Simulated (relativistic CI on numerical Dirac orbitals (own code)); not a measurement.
# Level scheme of Fl40+

Calculated at this level of theory: Dirac-Coulomb-Breit CI, orbitals from a KLI potential per configuration, model QED, unscaled Slater integrals (own radial code, finite nucleus).

Configuration list (outside the closed core [Kr] 4d10 4f14): 5s2 5p6 5d6, 5s2 5p6 5d5 5f, 5s2 5p5 5d7, 5s2 5p6 5d5 5g, 5s2 5p6 5d5 6s, 5s2 5p5 5d6 5f, 5s 5p6 5d7, 5s2 5p6 5d4 5f 6s, 5s2 5p6 5d5 6p, 5s2 5p5 5d6 5g, 5s 5p6 5d6 5f, 5s2 5p6 5d4 6s 6p, 5s2 5p6 5d5 7s, 5s2 5p6 5d5 8s, 5s2 5p6 5d4 6s2, 5s2 5p6 5d3 5f 6s2, 5s2 5p6 5d3 5g 6s2, 5s2 5p5 5d4 5f 6s2, 5p6 5d8, 5p5 5d9, 5p5 5d8 5f. Double excitations out of closed p, d and f shells are left out; levels of such configurations are missing from the list, as are those of other unlisted configurations, and high levels can miss mixing partners. These lack a partner that the ground configuration has and come out too high: 5s2 5p5 5d6 5g.

The lowest level is 5s2 5p6 5d6 3F_4, with 42 % of that term; Hund's rules for 5s2 5p6 5d6 give 5D with J = 4, of which the calculation keeps J, while another term leads.

```tsv
No.	Configuration	Term	J	E (cm⁻¹)	%	Next component (%)	jj configuration (%)
1	5s2 5p6 5d6	3F	4	0	42	25 5D	5d5/2^2 (99)
2	5s2 5p6 5d6	3P	2	22843	36	23 3D	5d5/2^2 (98)
3	5s2 5p6 5d6	3P	0	83661	58	30 1S	5d5/2^2 (97)
4	5s2 5p6 5d6	5D	3	326602	55	27 3F	5d3/2^3 5d5/2^3 (98)
5	5s2 5p6 5d6	5D	4	328453	46	22 3H	5d3/2^3 5d5/2^3 (98)
6	5s2 5p6 5d6	5D	1	342286	41	31 3P	5d3/2^3 5d5/2^3 (99)
7	5s2 5p6 5d6	3G	5	352130	62	37 3H	5d3/2^3 5d5/2^3 (99)
8	5s2 5p6 5d6	3H	6	353441	63	36 1I	5d3/2^3 5d5/2^3 (99)
9	5s2 5p6 5d6	3F	2	373590	46	25 3P	5d3/2^3 5d5/2^3 (98)
10	5s2 5p6 5d6	3D	3	377968	32	25 3G	5d3/2^3 5d5/2^3 (99)
11	5s2 5p6 5d6	3P	0	399359	56	38 1S	5d3/2^3 5d5/2^3 (96)
12	5s2 5p6 5d6	3P	1	416986	73	21 3D	5d3/2^3 5d5/2^3 (99)
13	5s2 5p6 5d6	1G	4	420245	48	24 3F	5d3/2^3 5d5/2^3 (98)
14	5s2 5p6 5d6	3F	3	422470	58	35 1F	5d3/2^3 5d5/2^3 (99)
15	5s2 5p6 5d6	1D	2	422765	27	25 3D	5d3/2^3 5d5/2^3 (97)
16	5s2 5p6 5d6	5D	2	671688	65	22 3P	5d3/2^2 5d5/2^4 (99)
17	5s2 5p6 5d6	5D	0	680277	66	32 1S	5d3/2^2 5d5/2^4 (99)
18	5s2 5p6 5d6	3H	4	689133	41	34 3F	5d3/2^2 5d5/2^4 (99)
19	5s2 5p6 5d6	5D	3	695018	36	18 3D	5d3/2^2 5d5/2^4 (98)
20	5s2 5p6 5d6	3H	5	701649	62	37 3G	5d3/2^2 5d5/2^4 (99)
21	5s2 5p6 5d6	1I	6	712338	63	36 3H	5d3/2^2 5d5/2^4 (99)
22	5s2 5p6 5d6	3F	3	720798	44	34 3G	5d3/2^2 5d5/2^4 (99)
23	5s2 5p6 5d6	3D	1	722828	51	38 3P	5d3/2^2 5d5/2^4 (98)
24	5s2 5p6 5d6	1G	4	732240	48	38 3G	5d3/2^2 5d5/2^4 (99)
25	5s2 5p6 5d6	3F	2	735960	35	30 3P	5d3/2^2 5d5/2^4 (98)
26	5s2 5p6 5d6	3F	2	773067	62	24 3P	5d3/2^2 5d5/2^4 (99)
27	5s2 5p6 5d6	3F	4	782774	62	33 1G	5d3/2^2 5d5/2^4 (99)
28	5s2 5p6 5d6	1D	2	829817	72	11 3P	5d3/2^2 5d5/2^4 (98)
29	5s2 5p6 5d6	1S	0	884313	77	21 3P	5d3/2^2 5d5/2^4 (98)
30	5s2 5p6 5d6	3P	1	1040111	58	42 5D	5d3/2 5d5/2^5 (99)
31	5s2 5p6 5d6	1G	4	1075738	34	24 3F	5d3/2 5d5/2^5 (99)
32	5s2 5p6 5d6	3P	2	1090376	27	26 1D	5d3/2 5d5/2^5 (98)
33	5s2 5p6 5d6	3F	3	1095463	36	23 1F	5d3/2 5d5/2^5 (99)
34	5s2 5p6 5d6	3P	0	1428600	62	22 1S	5d5/2^6 (99)
35	5s2 5p6 5d5 5f	3H°	4	1723468	18	18 3G°	5d5/2 5f5/2 (91)
36	5s2 5p6 5d5 5f	3G°	3	1731562	18	17 3F°	5d5/2 5f5/2 (89)
37	5s2 5p5 5d7	5G°	6	1738336	58	35 3H°	5p3/2^3 5d5/2^3 (95)
38	5s2 5p6 5d5 5f	3F°	2	1747249	23	17 3D°	5d5/2 5f5/2 (95)
39	5s2 5p5 5d7	3G°	5	1753441	40	31 5F°	5p3/2^3 5d5/2^3 (88)
40	5s2 5p6 5d5 5f	3D°	1	1757634	22	21 5D°	5d5/2 5f5/2 (86)
41	5s2 5p5 5d7	3D°	3	1760804	45	15 3F°	5p3/2^3 5d5/2^3 (88)
42	5s2 5p5 5d7	3P°	0	1761277	57	33 1S°	5p3/2^3 5d5/2^3 (95)
43	5s2 5p6 5d5 5f	3H°	5	1763467	18	17 3G°	5d5/2 5f5/2 (93)
44	5s2 5p6 5d5 5f	3P°	0	1773565	42	38 5D°	5d5/2 5f5/2 (94)
45	5s2 5p5 5d7	3P°	2	1780011	24	19 3D°	5p3/2^3 5d5/2^3 (68)
46	5s2 5p5 5d7	3F°	4	1796115	33	16 5D°	5p3/2^3 5d5/2^3 (63)
47	5s2 5p5 5d7	3P°	2	1824277	33	28 1D°	5p3/2^3 5d5/2^3 (94)
48	5s2 5p5 5d7	3F°	4	1832227	39	17 5D°	5p3/2^3 5d5/2^3 (75)
49	5s2 5p6 5d5 5f	3H°	6	1854482	28	27 5G°	5d5/2 5f7/2 (95)
50	5s2 5p5 5d7	3D°	3	1865598	45	12 3F°	5p3/2^3 5d5/2^3 (87)
51	5s2 5p5 5d7	3D°	3	1873077	29	12 5P°	5p3/2^3 5d5/2^3 (68)
52	5s2 5p6 5d5 5f	3F°	4	1888808	15	13 5s2 5p5 5d7 3F°	5d5/2 5f7/2 (43)
53	5s2 5p5 5d7	1P°	1	1894411	23	23 3D°	5p3/2^3 5d5/2^3 (70)
54	5s2 5p5 5d7	3P°	1	1898776	22	13 1P°	5p3/2^3 5d5/2^3 (62)
55	5s2 5p6 5d5 5f	3G°	5	1915520	19	16 3H°	5d5/2 5f7/2 (67)
56	5s2 5p6 5d5 5f	3D°	2	1921402	18	14 5D°	5d5/2 5f7/2 (57)
57	5s2 5p6 5d5 5f	3G°	3	1924298	18	17 3F°	5d5/2 5f7/2 (65)
58	5s2 5p6 5d5 5f	3D°	1	1979136	30	17 5F°	5d5/2 5f7/2 (59)
59	5s2 5p6 5d5 5f	5I°	4	2042595	19	18 5F°	5d3/2^3 5d5/2^2 5f5/2 (92)
60	5s2 5p6 5d5 5f	3G°	3	2044374	19	18 7F°	5d3/2^3 5d5/2^2 5f5/2 (91)
61	5s2 5p6 5d5 5f	7F°	2	2050412	21	18 3F°	5d3/2^3 5d5/2^2 5f5/2 (88)
62	5s2 5p6 5d5 5f	3P°	0	2052043	28	26 5D°	5d3/2^3 5d5/2^2 5f5/2 (85)
63	5s2 5p6 5d5 5f	7F°	1	2056962	26	25 3D°	5d3/2^3 5d5/2^2 5f5/2 (91)
64	5s2 5p6 5d5 5f	5I°	5	2062964	24	21 3H°	5d3/2^3 5d5/2^2 5f5/2 (92)
65	5s2 5p6 5d5 5f	3K°	6	2065647	27	27 3I°	5d3/2^3 5d5/2^2 5f5/2 (94)
66	5s2 5p6 5d5 5f	3G°	5	2068870	18	18 3I°	5d3/2^3 5d5/2^2 5f5/2 (93)
67	5s2 5p6 5d5 5f	5G°	3	2069657	20	20 5H°	5d3/2^3 5d5/2^2 5f5/2 (91)
68	5s2 5p6 5d5 5f	3G°	4	2072603	19	17 5H°	5d3/2^3 5d5/2^2 5f5/2 (92)
69	5s2 5p6 5d5 5f	5G°	2	2074563	43	17 3F°	5d3/2^3 5d5/2^2 5f5/2 (93)
70	5s2 5p5 5d7	5G°	5	2080738	55	15 5F°	5p3/2^3 5d3/2^3 5d5/2^4 (92)
```

Energies count from the lowest computed level; ° marks odd parity. Filled j subshells are mostly left out of the jj labels.

The mean weight of the leading LS term, summed over parents, in these 70 levels is 40 %, and that of the leading jj configuration (from the same eigenvectors) 90 %, so jj coupling describes them better and the LS labels are nominal.

At this charge energies of transitions that change n are usually good to better than 1 %, and those within a shell (Δn = 0) to a few per cent. Terms inside the open d or f shell come out 10 to 20 % too wide with unscaled integrals.

LS names give the leading component of a level, which can be under half, so a name can repeat, a term be missing and a line seem to break the LS rules.

Cost: the calculation behind this took 24 s (wall time) on one thread of Intel Xeon Platinum 8259CL (Skylake/Cascade Lake). The host was shared, so the time is rough.
